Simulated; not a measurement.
# Relative stability

The two ends of one reaction step of CH₆ClFSi, closed shell (PBE0-D4/def2-TZVP).

A:

| atom | x (Å) | y (Å) | z (Å) |
| --- | --- | --- | --- |
| Si1 | -0.5286 | -0.3507 | -0.9143 |
| Cl2 | 0.9625 | 0.8998 | -1.6716 |
| H3 | -0.6388 | -1.4626 | -1.8872 |
| H4 | -1.7737 | 0.4509 | -0.9116 |
| C5 | -0.0405 | -0.9188 | 0.7785 |
| H6 | 1.0088 | 2.0983 | 0.1806 |
| F7 | 0.8479 | 2.3959 | 1.0480 |
| H8 | -0.8170 | -1.5728 | 1.1852 |
| H9 | 0.8976 | -1.4763 | 0.7458 |
| H10 | 0.0817 | -0.0637 | 1.4465 |

B:

Si1  (-1.114, 0.114, -0.351)
Cl2  (2.957, 1.358, -0.400)
H3  (-1.645, -0.622, -1.523)
H4  (-2.225, 0.732, 0.413)
C5  (-0.032, -0.944, 0.712)
H6  (1.723, 1.532, -0.719)
F7  (-0.230, 1.336, -0.940)
H8  (-0.612, -1.778, 1.117)
H9  (0.803, -1.354, 0.141)
H10  (0.375, -0.374, 1.551)
(Å)

Program: an electronic-structure code. Basis: def2-TZVPP. Cores are frozen in the correlated methods. B3LYP uses VWN-RPA correlation.

Question: Which structure is lower at CCSD(T), and by how much? (To be estimated.)

Answer: The calculation gives: B, by 0.358 eV (electronic energy, against the other). By their contacts, A is a complex of CH₅ClSi ([CH3][SiH2][Cl]) + HF and B is a complex of CH₅FSi ([CH3][SiH2][F]) + HCl.

All methods give the same order:

```csv
method,E(B) − E(A) (eV)
SPW92,-0.220
PBE-D4,-0.225
BLYP-D4,-0.341
r2SCAN-D4,-0.318
B97M-V,-0.377
PBE0-D4,-0.239
B3LYP-D4,-0.351
r2SCAN0-D4,-0.306
BHLYP-D4,-0.383
CAM-B3LYP-D4,-0.404
wB97X-V,-0.335
wB97M-V,-0.319
B2PLYP,-0.375
PBE-QIDH,-0.279
RPA on PBE,-0.406
HF,-0.492
MP2,-0.310
CCSD,-0.386
CCSD(T),-0.358
```

T1 diagnostic: at most 0.010.

Labels in which every atom is bracketed show which atoms are joined, not bond orders.

For scale, one of the runs: CCSD(T)/def2-TZVPP, 230 basis functions, launched by `dft run in.yaml --threads 4 --pin off --events-out ev --progress --plain --max-ram 9574MiB`. The run took 2.5 min on 4 CPU threads of an AMD EPYC (shared host), with 3.8 GiB of host memory at its peak.
